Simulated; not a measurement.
Ideal-gas functions of CH5FGeO, SMILES `FC[O][GeH3]` at 298.15 K and 1 bar, from a frequency run at PBE0-D4/def2-TZVP.

Molar mass 124.66 g/mol, point group C1 (symmetry number 1), electronic degeneracy 1, moments of inertia 39.348, 210.338, 234.014 u Å². Harmonic wavenumbers (cm⁻¹, unscaled): 77, 109, 217, 532, 612, 634, 666, 848, 865, 878, 1020, 1171, 1211, 1282, 1439, 1528, 2154, 2184, 2197, 3005, 3094.

Use S(trans) = R[1.5 ln M + 2.5 ln T − 1.1517]; rotational temperatures θ = 24.2544 K / I; S(rot) = R[ln(√π/σ · √(T³/θAθBθC)) + 1.5]; for each mode x = 1.438777 ν̃/T, S = R[x/(eˣ − 1) − ln(1 − e⁻ˣ)] and H = RT x/(eˣ − 1); 1 cm⁻¹ = 0.0119627 kJ/mol; R = 8.31446 J/(mol·K).

Task: By hand: the entropy, in J/(mol·K).

Result: Translation 169.0. Rotation: θ = 0.6164, 0.1153, 0.1036 K, giving 108.7. Vibration, mode by mode: 16.59, 13.75, 8.30, 2.44, 1.80, 1.65, 1.46, 0.72, 0.67, 0.64, 0.36, 0.19, 0.17, 0.12, 0.06, 0.04, 0.00, 0.00, 0.00, 0.00, 0.00, in all 49.0. Electronic 0.0. Sum 326.7 J/(mol·K).

Task: By hand: H − E and G − E in kJ/mol, counted from the electronic energy.

Result: Zero-point energy ½ × 25723 × 0.0119627 = 153.9; thermal vibration 7.7; translation, rotation and pV give 4 RT = 9.9. H − E = 171.5 kJ/mol, and G − E = 171.5 − 298.15 × 326.7/1000 = 74.1 kJ/mol.

Vibration gives 15 % of the entropy, 30.3 J/(mol·K) of it from the modes under 150 cm⁻¹: soft modes count most, and the harmonic formula is weakest for them. The sum counts one conformer and one mirror image; others add a mixing term.

Wall times of runs on this molecule (9 atoms): PBE0-D4/def2-TZVP relaxation, 19 s; PBE0-D4/def2-TZVP vibrational analysis, 74 s. They ran on 4 threads of AMD EPYC 7B13. The hosts were shared, so the times are rough. The program was a development build.
